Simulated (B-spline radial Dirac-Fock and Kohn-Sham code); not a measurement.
# Magnetic form factor of the 3d shell of Rf⁸³⁺

System: the Rf⁸³⁺ ion, [Ar] 3d3 (predicted ground configuration).

Input of the calculation (task.json; shells as n, l, electrons):

```json
{"items": [{
  "Z": 104,
  "q": 83,
  "cfg": [[1, 0, 2], [2, 0, 2], [2, 1, 6], [3, 0, 2], [3, 1, 6], [3, 2, 3]],
  "A": 267,
  "rrms": 5.9532,
  "do": ["scatter"],
  "s": [0.0, 0.05, 0.1, 0.15, 0.2, 0.25, 0.3, 0.35, 0.4, 0.45, 0.5, 0.6, 0.7, 0.8, 0.9, 1.0, 1.1, 1.2, 1.4, 1.6, 1.8, 2.0, 2.5, 3.0, 3.5, 4.0, 5.0, 6.0],
  "pz": [0, 0.1, 0.13, 0.18, 0.24, 0.32, 0.43, 0.58, 0.77, 1.0, 1.4, 1.9, 2.5, 3.3, 4.4, 6.0, 8.0, 11.0, 14.0, 19.0, 26.0],
  "hv_scatter": [2000, 5000, 8047.8, 30000, 100000, 200000, 500000, 1000000]
}]}
```

Run with: `python xray_run.py task.json out`

The computed values come from an atomic code on a B-spline grid: relativistic Hartree-Fock (Dirac-Fock) wave functions, averaged over the configuration. ⟨j_K⟩ is the integral of the 3d radial density with the spherical Bessel function j_K(4πsr), s = sin θ/λ.

```
s (Å⁻¹)    ⟨j0⟩    ⟨j2⟩    ⟨j4⟩
      0  1.0000  0.0000  0.0000
   0.05  0.9997  0.0001  0.0000
    0.1  0.9990  0.0004  0.0000
   0.15  0.9977  0.0009  0.0000
    0.2  0.9958  0.0017  0.0000
   0.25  0.9935  0.0026  0.0000
    0.3  0.9907  0.0037  0.0000
   0.35  0.9873  0.0051  0.0000
    0.4  0.9835  0.0066  0.0000
   0.45  0.9791  0.0083  0.0000
    0.5  0.9743  0.0102  0.0000
    0.6  0.9632  0.0146  0.0001
    0.7  0.9503  0.0197  0.0002
    0.8  0.9356  0.0254  0.0003
    0.9  0.9192  0.0317  0.0004
      1  0.9012  0.0387  0.0006
    1.1  0.8817  0.0461  0.0009
    1.2  0.8608  0.0539  0.0013
    1.4  0.8155  0.0706  0.0023
    1.6  0.7660  0.0883  0.0038
```

Radial moments of the shell: ⟨r²⟩ = 0.01412, ⟨r⁴⟩ = 0.0003328, ⟨r⁶⟩ = 1.179e-05 in powers of bohr.
